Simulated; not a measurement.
Results of a calculation; reference values are marked as such.
Question: Ionisation of the lawrencium ion Lr3+, [Rn] 5f14, to Lr4+, [Rn] 5f13, under several functionals. Dirac Kohn-Sham, spin-unpolarised, spherical densities, point nucleus; open shells are shared between the two j in proportion to 2j + 1; a radial shooting solver on a logarithmic mesh with Libxc functionals. The NIST Atomic Spectra Database gives 43.6 eV (semi-empirical). Rank these functionals by the error of their Delta-SCF ionisation energy: RPBE; SOGGA; exchange-only PBE; exchange-only B88; B86b exchange with PBE correlation; PBE; revPBE; XLYP.

Answer: From best to worst: exchange-only PBE 44.289 eV (+0.689); exchange-only B88 44.289 eV (+0.689); XLYP 45.540 eV (+1.940); SOGGA 45.665 eV (+2.065); revPBE 45.672 eV (+2.072); RPBE 45.674 eV (+2.074); PBE 45.739 eV (+2.139); B86b exchange with PBE correlation 45.757 eV (+2.157). Spin polarisation and multiplet splitting are left out, so open shells lie too high by an amount that depends on their filling. Sharing an open shell by 2j + 1 raises it above the true ground level by a part of the spin-orbit splitting, which enters the differences from NIST.

Beside tabulated values, note that spin-unpolarised runs miss the spin-polarisation part of the exchange energy of open shells.

Run times: 16 timed runs behind this took 0.23 to 0.25 s of wall time each (median 0.24 s), on one thread (processor not recorded).
